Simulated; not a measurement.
Exchange energies: the exact (Fock) value of the Kohn-Sham orbitals and density-functional approximations, as 100 (|E| - |E exact|)/|E exact|, negative where the magnitude is too small. Species: Cn [Rn] 5f14 6d10 7s2; Ba [Xe] 6s2; Pb4+ [Xe] 4f14 5d10; Sn9+ [Kr] 4d5; Ac3+ [Rn]. All-electron calculation, non-relativistic Kohn-Sham, LDA (Slater exchange, Perdew-Wang correlation), spin-polarised, spherical densities, point nucleus. Program: a radial shooting solver on a logarithmic mesh with Libxc functionals. Every spin shell is full or empty, so the densities are truly spherical. Functionals are evaluated on that one density, not self-consistently.

exact (hartree): Cn -595.151; Ba -188.973; Pb4+ -358.085; Sn9+ -153.621; Ac3+ -407.837
LDA: Cn -3.28; Ba -4.63; Pb4+ -3.79; Sn9+ -5.02; Ac3+ -3.67
PBEsol: Cn -1.59; Ba -2.17; Pb4+ -1.80; Sn9+ -2.36; Ac3+ -1.76
revPBE: Cn -0.29; Ba -0.29; Pb4+ -0.28; Sn9+ -0.33; Ac3+ -0.30
RPBE: Cn -0.26; Ba -0.24; Pb4+ -0.25; Sn9+ -0.28; Ac3+ -0.27
PW91: Cn +0.01; Ba +0.01; Pb4+ +0.02; Sn9+ -0.07; Ac3+ 0.00
AM05: Cn -3.14; Ba -4.34; Pb4+ -3.59; Sn9+ -4.64; Ac3+ -3.49
SOGGA: Cn -1.59; Ba -2.18; Pb4+ -1.81; Sn9+ -2.38; Ac3+ -1.77
B86b: Cn -0.05; Ba 0.00; Pb4+ -0.03; Sn9+ -0.06; Ac3+ -0.05
APBE: Cn +0.16; Ba +0.30; Pb4+ +0.21; Sn9+ +0.25; Ac3+ +0.18
TPSS: Cn -0.52; Ba -0.33; Pb4+ -0.45; Sn9+ -0.32; Ac3+ -0.49
revTPSS: Cn -0.89; Ba -0.93; Pb4+ -0.92; Sn9+ -0.95; Ac3+ -0.93
SCAN: Cn -0.06; Ba +0.13; Pb4+ +0.04; Sn9+ +0.15; Ac3+ 0.00
r2SCAN: Cn -0.27; Ba -0.14; Pb4+ -0.20; Sn9+ -0.13; Ac3+ -0.24
TASK: Cn -1.61; Ba -2.22; Pb4+ -1.79; Sn9+ -2.22; Ac3+ -1.78

Time and hardware: 5 timed runs behind this took 0.3 to 0.56 s of wall time each (median 0.42 s), on one thread (processor not recorded).
